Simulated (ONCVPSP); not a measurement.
**thorium (Th): ONCV pseudisation with PBE, fully relativistic reference atom.**

thorium (Th), optimised norm-conserving Vanderbilt (ONCV), made with ONCVPSP 4.0.1 (PBE, fully relativistic). Core [Xe] 4f14 5d10, reference 5f1 6s2 6p6 6d1 7s2. Waves: 6s+7s: rc 2.65 bohr, ncon 4, nbas 8, qcut 5.6 1/bohr, 2 projectors; 6p: rc 2.60 bohr, ncon 4, nbas 6, qcut 6.1 1/bohr, 3 projectors, debl 1.9 Ha; 6d: rc 3.50 bohr, ncon 4, nbas 8, qcut 4.5 1/bohr, 2 projectors, debl 0.8 Ha; 5f: rc 2.10 bohr, ncon 4, nbas 8, qcut 7.9 1/bohr, 2 projectors, debl 3.2 Ha. Local part: polynomial inside 1.85 bohr (lpopt 4, dvloc0 3 Ha). Core correction: none.

Open shells are filled in proportion to 2j + 1.

All-electron outer shells of the reference configuration (PBE, scalar-relativistic, ld1.x):

| shell | level (eV) | outermost node (bohr) | outermost maximum (bohr) |
| --- | --- | --- | --- |
| 5d | -86.93 | 0.44 | 0.84 |
| 6s | -43.33 | 0.82 | 1.42 |
| 6p | -21.42 | 0.93 | 1.69 |
| 7s | -4.08 | 1.84 | 3.62 |
| 6d | -2.37 | 1.13 | 2.55 |
| 5f | -1.26 | 0.46 | 1.18 |

Problem. Does the generator finish with these settings?

Solution. Yes, a potential is produced and its reference levels are reproduced.

Problem. Estimate the cutoffs (Ha) at which the residual kinetic energy of the hardest occupied pseudo-wave falls to 1 and 0.1 mHa per electron.

Solution. 25 Ha and 28 Ha.

Problem. Does the potential have ghost states?

Solution. No bound ghost flagged; no localised positive-energy state flagged.

Problem. Which valence shell sets the plane-wave cutoff?

Solution. 5f: 25 Ha for 1 mHa per electron, against 10 Ha for 6p.

Its largest configuration-test error is +73 meV (5f0 6s2 6p6 6d2 7s2). 2 of 4 tests not solved or not reliable.

Timing: the ONCVPSP run behind this took 11 s (wall time) on one thread (processor not recorded).
